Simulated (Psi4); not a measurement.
H₉Si₅ (SMILES [SiH]1[SiH2][SiH2][SiH2][SiH2]1), doublet, geometry from GFN2-xTB. Base run: PBE/STO-3G (Psi4 1.11).

Input for Psi4:
```
memory 2 GB

molecule {
0 2
  Si    0.22496068    1.95440188   -0.01027980
  Si    1.88800118    0.44842216    0.55798722
  Si    0.94515537   -1.67383499    0.29088219
  Si   -1.27426537   -1.42182704   -0.36648372
  Si   -1.75058991    0.86157224   -0.51971999
  H     0.07045402    3.07203494    0.93982683
  H     2.47985432    0.61277713    1.89442217
  H     3.04627284    0.62184605   -0.33380809
  H     1.70712927   -2.45744605   -0.68791237
  H     1.04860490   -2.46514999    1.52306830
  H    -1.53179502   -2.08967682   -1.64724305
  H    -2.18526124   -2.09795509    0.56523578
  H    -2.18131473    1.21542148   -1.88215708
  H    -2.91961163    1.22586879    0.29516486
}

set basis sto-3g
set reference uks

energy('pbe')
print_variables()
```

Each row names what was changed in the base input (with any setting that the change needs).

```tsv
change	ΔE vs base (kcal/mol)	<S^2>	SCF cycles	dipole (D)	outcome
base	0.000	0.752	8	0.47	converged
charge = 1; multiplicity = 3	-	-	-	-	not converged
charge = 1; multiplicity = 1	112.5	0.000	10	-	converged
charge = -1; multiplicity = 1	85.0	0.000	9	-	converged
charge = 0; multiplicity = 4	195.0	3.752	19	0.42	converged
charge = 2; multiplicity = 2	(withheld)	(withheld)	13	-	converged
charge = 0; multiplicity = 6	393.2	8.752	15	0.22	converged
```

Task: What belongs in the gaps?

Result: 
- charge = 2; multiplicity = 2, ΔE vs base (kcal/mol): 390.0
- charge = 2; multiplicity = 2, <S^2>: 0.751

Open shells are given as the SCF converged; they aren't shown to be the lowest states, and a large step between rows can be another state.

All states are at the same geometry, so the differences are vertical. Another spin state of an ion may lie lower. Anions depend strongly on diffuse functions, and one that lies above the neutral species isn't bound at this level. A row whose <S^2> is well above S(S+1) is a mixture of spin states.
